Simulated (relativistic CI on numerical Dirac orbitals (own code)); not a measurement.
# Energy levels of Og CV

Computed by Dirac-Coulomb-Breit CI, separate exchange-only KLI orbitals for each configuration, model QED (radiative potential, 1s self-energy scaled to tabulated hydrogen-like ionisation energies up to Z = 110 and extrapolated), unscaled Slater integrals (own radial code, finite nucleus).

CI space (outside the closed core [Ne]): 3s2 3p2, 3s2 3p 3d, 3s 3p3, 3s2 3d2, 3p4, 3s 3p2 3d, 3p2 3d2, 3s 3p 3d2, 3p3 3d, 3s2 3d 4s, 3s2 3p 4s, 3s2 3d 4p, 3s2 3p 4p, 3s 3p 3d 4s, 3s2 3p 4d, 3s2 3p 4f. Levels of other configurations are missing.

The lowest level is 3s2 3p2 3P_0, with 67 % of that term; Hund's rules for 3s2 3p2 give 3P with J = 0, in agreement.

| No. | Configuration | Term | J | E (Ry) | % | Next component (%) |
| --- | --- | --- | --- | --- | --- | --- |
| 1 | 3s2 3p2 | 3P | 0 | 0.000 | 67 | 33 1S |
| 2 | 3s2 3p2 | 3P | 1 | 299.628 | 100 |  |
| 3 | 3s2 3p2 | 1D | 2 | 300.547 | 66 | 34 3P |
| 4 | 3s 3p3(2P°) | 3P° | 2 | 323.735 | 49 | 23 5S° |
| 5 | 3s 3p3(2P°) | 1P° | 1 | 326.880 | 25 | 23 3D° |
| 6 | 3s2 3p 3d | 3F° | 2 | 328.527 | 74 | 20 1D° |
| 7 | 3s2 3p 3d | 3D° | 1 | 335.889 | 39 | 26 1P° |
| 8 | 3s 3p2(1S)<2S> 3d | 3D | 1 | 353.546 | 49 | 32 5F |
| 9 | 3s 3p2(1S)<2S> 3d | 3D | 2 | 354.674 | 30 | 18 3F |
| 10 | 3s2 3p 3d | 3P° | 2 | 382.131 | 48 | 35 3D° |
| 11 | 3s2 3p 3d | 3F° | 3 | 382.555 | 46 | 32 1F° |
| 12 | 3s 3p2(1S)<2S> 3d | 3D | 3 | 406.406 | 40 | 16 5D |
| 13 | 3s 3p2(1S)<2S> 3d | 3D | 2 | 408.629 | 27 | 24 3F |
| 14 | 3s2 3p2 | 3P | 2 | 601.923 | 66 | 33 1D |
| 15 | 3s2 3p2 | 1S | 0 | 604.673 | 66 | 33 3P |
| 16 | 3s 3p3(2D°) | 3D° | 2 | 621.781 | 50 | 45 5S° |
| 17 | 3s 3p3(2D°) | 3D° | 3 | 624.396 | 97 | 2 3s2 3p 3d 3F° |
| 18 | 3s 3p3(2P°) | 3P° | 0 | 625.616 | 83 | 16 3s2 3p 3d 3P° |
| 19 | 3s 3p3(2D°) | 1D° | 2 | 627.517 | 54 | 15 3s2 3p 3d 3D° |
| 20 | 3s 3p3(2P°) | 3P° | 1 | 627.888 | 26 | 21 3S° |
| 21 | 3s 3p3(2P°) | 3P° | 1 | 629.599 | 34 | 26 3S° |
| 22 | 3s2 3p 3d | 3F° | 3 | 633.913 | 51 | 38 1F° |
| 23 | 3s2 3p 3d | 3D° | 2 | 635.263 | 35 | 23 3s 3p3 1D° |
| 24 | 3s2 3p 3d | 3P° | 1 | 635.335 | 41 | 31 3D° |
| 25 | 3s2 3p 3d | 3P° | 0 | 635.459 | 83 | 16 3s 3p3 3P° |
| 26 | 3s 3p2(3P)<4P> 3d | 5F | 2 | 649.098 | 33 | 21 3F |
| 27 | 3s 3p2(3P)<4P> 3d | 5D | 0 | 649.877 | 76 | 17 3P |
| 28 | 3s 3p2(3P)<4P> 3d | 5D | 1 | 650.148 | 47 | 24 5F |
| 29 | 3s 3p2(3P)<4P> 3d | 5F | 3 | 650.898 | 38 | 36 3F |
| 30 | 3p4 | 3P | 2 | 652.698 | 37 | 18 1D |
| 31 | 3s 3p2(1D)<2D> 3d | 3G | 4 | 653.231 | 34 | 27 3F |
| 32 | 3p4 | 1S | 0 | 654.844 | 43 | 22 3P |
| 33 | 3s 3p2(3P)<2P> 3d | 3F | 2 | 655.166 | 52 | 12 3P |
| 34 | 3s 3p2(1D)<2D> 3d | 3G | 3 | 656.387 | 31 | 29 1F |
| 35 | 3s 3p2(3P)<2P> 3d | 3D | 1 | 657.283 | 39 | 18 1P |
| 36 | 3s 3p2(3P)<4P> 3d | 3D | 3 | 657.570 | 29 | 26 3F |
| 37 | 3s 3p2(1D)<2D> 3d | 3P | 1 | 657.794 | 30 | 29 5P |
| 38 | 3s 3p2(1D)<2D> 3d | 3D | 2 | 658.352 | 28 | 14 3P |
| 39 | 3s 3p2(3P)<2P> 3d | 3F | 2 | 661.545 | 22 | 16 3s2 3d2 3F |
| 40 | 3s 3p2(1D)<2D> 3d | 3D | 1 | 662.034 | 33 | 29 1P |
| 41 | 3s 3p2(1D)<2D> 3d | 3P | 0 | 662.596 | 35 | 19 3s2 3d2 3P |
| 42 | 3s2 3d2 | 3F | 2 | 667.762 | 43 | 17 1D |
| 43 | 3s2 3d2 | 3P | 0 | 671.430 | 41 | 25 1S |
| 44 | 3s 3p<3P°> 3d2(3F) | 5G° | 2 | 678.691 | 23 | 19 3F° |
| 45 | 3p3(2P°) 3d | 3P° | 0 | 681.105 | 50 | 17 5D° |

Energies count from the lowest computed level; ° marks odd parity. Percentages are summed over parent terms; the parents shown are those of the largest component, closed shells are left out there, and <> holds an intermediate term.

The mean weight of the leading LS term, summed over parents, in these 45 levels is 47 %, and that of the leading jj configuration (from the same eigenvectors) 87 %, so jj coupling describes them better and the LS labels are nominal.

At this charge energies of transitions that change n are usually good to better than 1 %, and those within a shell (Δn = 0) to a few per cent.

LS names give the leading component of a level, which can be under half, so a name can repeat, a term be missing and a line seem to break the LS rules.

Timing: the run behind this took 0.93 s (wall time) on one thread (processor not recorded).
